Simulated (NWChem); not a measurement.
# InH5O; SMILES of its parts O.[InH3]

```xyz
7

In    -0.0059    -0.3973     0.0000
H      0.9010    -0.4142     1.5053
H      0.9010    -0.4142    -1.5053
H     -1.7127    -0.7527     0.0000
O     -0.0861     2.0485     0.0000
H      0.4434     2.3303     0.7713
H      0.4434     2.3303    -0.7713
```
Atoms are numbered in this order, from 1.

Results from NWChem. Medium grid unless said otherwise, to which SCAN and Minnesota functionals are sensitive. All runs use the structure optimised with PBE-D3(BJ)/def2-SVP. def2 effective core potentials on In; no spin-orbit coupling.

What does the run give for r2SCAN/def2-SVP? Quantities: highest occupied level (eV); orbital gap (eV); dipole (D).

The highest occupied level (eV) is -6.61. The orbital gap (eV) is 5.63 and the dipole (D) is 3.58.
